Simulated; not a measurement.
Results of a calculation; reference values are marked as such.
Neutral roentgenium, [Rn] 5f14 6d10 7s1. Level of theory: non-relativistic Kohn-Sham, r2SCAN, spin-polarised, spherical densities, point nucleus; meta-GGA in the generalised Kohn-Sham scheme (a radial shooting solver on a logarithmic mesh with Libxc functionals). Every spin shell is full or empty, so the densities are truly spherical. Functionals are evaluated on that one density, not self-consistently. Rank these orbital-free kinetic functionals by their error against the exact value of the orbitals, and give that value: Thomas-Fermi, von Weizsacker, TF + vW, TF + vW/9, TF + vW/5, APBEK, revAPBEK, Perdew 92, Thakkar, Pearson, LKT, PG1, Ernzerhof.

Answer. Exact: 40075.5 hartree. From best to worst, with 100 (|E| - |E exact|)/|E exact| (equal figures are ties): APBEK +0.06, revAPBEK +0.17, Ernzerhof -0.44, Perdew 92 -0.61, TF + vW/9 -0.62, Pearson -0.74, Thakkar -0.85, TF + vW/5 +2.20, Thomas-Fermi -4.14, PG1 +10.95, LKT +14.09, TF + vW +27.56, von Weizsacker -68.30.

Run time: the run behind this took 0.57 s of wall time on one thread (processor not recorded).
